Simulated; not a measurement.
Gas-phase electronic energies from the program, PBE0-D4/def2-TZVP geometries. CBS: MP2 limit from def2 TZ/QZ plus the TZ coupled-cluster correction, frozen cores. Functionals use def2-TZVPP. B3LYP here is the variant with VWN-RPA as its local correlation; programs differ in this. def2 core potentials past Kr. For Se, Sn outer-core shells are correlated without core-valence functions, which leaves a few kJ/mol of doubt a bond. Scalar relativity is left out up to krypton. Each species was taken in one conformer, which may not be the lowest.

Consider the substitution at a C–C bond: `CC[S][SnH3]` + `CB(F)[SeH]` → `C[Se]B(C)F` + `C[S][SnH3]`.

`CC[S][SnH3]`:

Z-matrix (Å, degrees):
```
C
C 1 1.514
H 1 1.093 2 111.6
H 1 1.091 2 110.9 3 -120.1
H 1 1.094 2 110.4 3 119.6
S 2 1.824 1 114.5 3 64.8
H 2 1.092 1 111.4 3 -59.5
H 2 1.093 1 110.5 3 -178.2
Sn 6 2.396 2 100.7 1 -69.9
H 9 1.702 6 106.4 2 -161.2
H 9 1.709 6 111.7 2 78.5
H 9 1.709 6 107.2 2 -41.2
```

`CB(F)[SeH]`:

```xyz
8

C    -0.789    0.005   -0.496
B     0.483    0.582    0.192
F     0.738    1.884    0.099
Se    1.799   -0.428    1.215
H    -0.743    0.210   -1.571
H    -0.935   -1.065   -0.355
H    -1.675    0.530   -0.124
H     1.122   -1.717    1.040
```

`C[Se]B(C)F`:

Z-matrix (Å, degrees):
```
C
Se 1 1.950
H 1 1.087 2 110.4
H 1 1.088 2 106.4 3 -118.6
H 1 1.087 2 110.4 3 122.7
B 2 1.940 1 101.0 3 -60.3
F 6 1.334 2 114.2 1 179.7
C 6 1.559 2 127.0 1 0.3
H 8 1.096 6 108.9 2 113.7
H 8 1.089 6 115.0 2 -7.7
H 8 1.095 6 109.6 2 -130.5
```

`C[S][SnH3]`:

Cartesian coordinates in Å:
```
C -0.305 1.599 -0.128
S 0.914 0.671 0.848
Sn 0.352 -1.556 0.172
H -0.148 2.653 0.100
H -1.326 1.333 0.147
H -0.158 1.450 -1.198
H -1.281 -1.860 0.574
H 1.405 -2.602 1.005
H 0.547 -1.688 -1.521
```

| level | ΔE (kJ/mol) |
| --- | --- |
| PBE-D4 | 8.0 |
| B3LYP-D4 | 8.2 |
| ωB97X-V | 9.9 |
| ωB97M-V | 10.0 |
| HF/def2-TZVPP | 9.9 |
| CCSD(T)/def2-TZVPP | 9.9 |
| SCS-MP2/def2-QZVPP | 8.5 |
| CCSD/CBS(def2) | 11.1 |

**Question.** What does CCSD(T)/CBS give? (Estimate.)

**Answer.** Computed: +10.7 kJ/mol. The listed levels differ from it by -2.7, -2.5, -0.8, -0.7, -0.8, -0.8, -2.2, 0.4 kJ/mol.

Largest T1 diagnostic among the species: 0.012.

CCSD(T)/CBS has its own doubt, a few kJ/mol and more with outer-core shells, so smaller differences from it don't rank the levels.

Wall times of runs on species here (8 to 12 atoms): PBE-D4/def2-TZVPP single point (4 runs), 1.8 to 4.6 s each; B3LYP-D4/def2-TZVPP single point (4 runs), 2.7 to 9 s each; B97M-V/def2-TZVPP single point (3 runs), 5.5 to 18 s each; wB97M-V/def2-TZVPP single point (4 runs), 7 to 22 s each; PBE0-D4/def2-TZVP relaxation (4 runs), 17 to 46 s each; CCSD(T)/def2-TZVPP single point (4 runs), 58 s to 8.1 min each. They ran on 2 to 4 threads of Arm Neoverse V1 (where recorded). Some hosts were shared with other jobs. The program was a development build.
